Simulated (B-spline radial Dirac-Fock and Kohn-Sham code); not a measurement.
Total and shell-resolved photoionisation of Es⁴⁺

System: the Es⁴⁺ ion, configuration [Rn] 5f9.

Input file task.json (cfg lists n, l and occupation; rrms is the nuclear radius in fm):

```json
{"items": [{
  "Z": 99,
  "q": 4,
  "cfg": [[1, 0, 2], [2, 0, 2], [2, 1, 6], [3, 0, 2], [3, 1, 6], [3, 2, 10], [4, 0, 2], [4, 1, 6], [4, 2, 10], [4, 3, 14], [5, 0, 2], [5, 1, 6], [5, 2, 10], [5, 3, 9], [6, 0, 2], [6, 1, 6]],
  "A": 252,
  "rrms": 5.8505,
  "do": ["binding", "quiet", "photo", "scan"],
  "hv": [40.81, 44.2, 150, 546.0, 887.0, 1400.0, 1486.9, 1870.0, 6000, 9251.7, 15000, 16000.0, 22162.9, 52700.0, 84200.0, 100000]
}]}
```

Command: `python xray_run.py task.json out`

Model: the independent-particle Dirac-Slater model, thresholds from Dirac-Fock. Program: a radial B-spline solver.

Computed thresholds (eV): K 138448.5, L1 26848.8, L2 25920.8, L3 20439.5, M1 7045.9, M2 6623.9, M3 5326.6, M4 4676.3, M5 4427.9, N1 1945.8, N2 1750.6, N3 1397.1, N4 1090.2, N5 1027.1, N6 621.3, N7 604.4, O1 495.5, O2 413.7, O3 324.4, O4 202.2, O5 188.7, O6 56.95, O7 54.93, P1 112.6, P2 84.90, P3 68.29.

```csv
photon energy (eV),total (b),K (%),L (%),M (%),N (%),O (%),P (%)
150,3.873e+06,–,–,–,–,89.7,10.3
546,835700,–,–,–,–,94.2,5.8
887,3.539e+06,–,–,–,85.2,14.1,0.7
1400,2.019e+06,–,–,–,86.8,12.6,0.6
1486.9,1.797e+06,–,–,–,86.6,12.8,0.7
1870,1.138e+06,–,–,–,85.9,13.4,0.7
6000,293900,–,–,72.3,22.6,4.7,0.4
9251.7,110500,–,–,74.3,20.6,4.6,0.5
15000,32520,–,–,74.1,20.4,4.9,0.6
16000,27590,–,–,74.1,20.4,4.9,0.6
22162.9,27400,–,56.4,32.2,8.9,2.2,0.3
52700,4816,–,74.4,18.8,5.2,1.3,0.2
84200,1400,–,74.7,18.6,5.1,1.3,0.2
100000,886.1,–,74.8,18.5,5.1,1.3,0.2
```
